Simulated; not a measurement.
Reactions of `[CH3][Al]([SiH3])[SiH3]`.

Computed with an electronic-structure code on PBE0-D4/def2-TZVP structures; ΔE is electronic, products minus reactants. CCSD(T)/CBS is the MP2 limit (def2-TZVPP, def2-QZVPP) plus CCSD(T) − MP2 in def2-TZVPP, frozen cores. This one scheme is used for every species. DFT in def2-TZVPP. def2 core potentials past Kr. For Br, In outer-core shells are correlated without core-valence functions, which leaves a few kJ/mol of doubt a bond. Scalar relativity is left out up to krypton. One conformer a species, not always the lowest.

```
                                                                                               reaction  ωB97X-V (eV)  ωB97M-V (eV)  CCSD(T)/CBS(def2) (eV)
                         `[CH3][Al]([SiH3])[SiH3]` + `C=C(S)Cl` → `C=C(Cl)S[SiH3]` + `[CH3][AlH][SiH3]`         -0.46         -0.52                   -0.48
                                   `[CH3][Al]([SiH3])[SiH3]` + `NBF` → `FBN[SiH3]` + `[CH3][AlH][SiH3]`         -0.33         -0.38                   -0.34
                             `[CH3][Al]([SiH3])[SiH3]` + `CB(O)S` → `CB(S)O[SiH3]` + `[CH3][AlH][SiH3]`         -0.77         -0.81                   -0.78
                `[CH3][Al]([SiH3])[SiH3]` + `[OH][InH][Br]` → `[SiH3][O][InH][Br]` + `[CH3][AlH][SiH3]`         -1.01         -1.06                   -1.02
`[CH3][Al]([SiH3])[SiH3]` + `[CH3][Al]([OH])[SiH3]` → `[CH3][Al]([SiH3])[O][SiH3]` + `[CH3][AlH][SiH3]`         -1.02         -1.07                   -1.02
                   `[CH3][Al]([SiH3])[SiH3]` + `CN[SiH2]Cl` → `CN([SiH3])[SiH2]Cl` + `[CH3][AlH][SiH3]`         -0.42         -0.48                   -0.44
```

Largest T1 diagnostic: 0.014, for `[OH][InH][Br]`.

Wall times of runs on species here (5 to 14 atoms): PBE0-D4/def2-TZVPP single point (14 runs), 0.45 to 4.7 s each on 2 to 4 threads, plus one NVIDIA H100 GPU for one of the runs; CCSD(T)/def2-QZVPP single point, 2.8 min on 2 threads. They ran on various AMD EPYC, Arm Neoverse and Intel Xeon processors (where recorded). Some hosts and some GPUs were shared, and the program was a development build.
